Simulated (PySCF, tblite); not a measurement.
Isomers of C3H11NOSi2, one GFN2-xTB conformer each. Single-point energies are computed at PBE0/pcSseg-1 (PySCF, gas phase, no added dispersion term), electronic only.

**Question.** Rank them by PBE0/pcSseg-1 energy, lowest first (kJ/mol).
A. `[CH2:1]=[C:2]([CH3:3])[Si@H:4]([NH2:5])[O:6][SiH3:7]` with C1–C2–Si4–N5 129°, C2–Si4–N5–H -165° and 57°, C2–Si4–O6–Si7 42°
B. `[OH:1][SiH2:2][N:3]1[CH2:4][CH2:5][SiH2:6][CH2:7]1` with H–O1–Si2–N3 -54°, O1–Si2–N3–C4 164°, Si2–N3–C4–C5 -147°, N3–C4–C5–Si6 -37°, C4–C5–Si6–C7 11°, C5–Si6–C7–N3 16°

**Answer.** A (0.0), B (76.7).

As drawn, the lower has an N–H bond and a C=C bond outside aromatic rings, which the higher lacks; the higher has an O–H bond, which the lower lacks. GFN2-xTB itself gives, in the same order: 0.0, 56.6. Both levels put the same isomer lowest.

**Question.** Which frontier levels, dipoles and rotational constants go with these structures?

**Answer.** 
| SMILES | HOMO (eV, PBE0/pcSseg-1) | LUMO (eV) | dipole (D) | A, B, C (MHz) |
| --- | --- | --- | --- | --- |
| C=C(C)[Si@H](N)O[SiH3] | -7.36 | 0.07 | 1.38 | 2700, 1131, 871.4 |
| O[SiH2]N1CC[SiH2]C1 | -6.39 | 0.68 | 1.77 | 3678, 1070, 907.6 |

**Question.** What happens when harmonic zero-point energies from GFN2-xTB frequencies are added?

**Answer.** 
```csv
SMILES,ZPE (kJ/mol),electronic (kJ/mol),with ZPE (kJ/mol)
C=C(C)[Si@H](N)O[SiH3],345.3,0.0,0.0
O[SiH2]N1CC[SiH2]C1,353.9,76.7,85.3
```

The zero-point energies span 8.6 kJ/mol. The order is unchanged.

Wall times with 18 atoms in the input, where recorded: PBE0/pcSseg-1 NMR shielding in PySCF (2 runs), 49 to 61 s each. They ran on one thread of Arm Neoverse V1 (where recorded). Each time covers all that its run computed. Some hosts were shared with other jobs, which can slow a run.
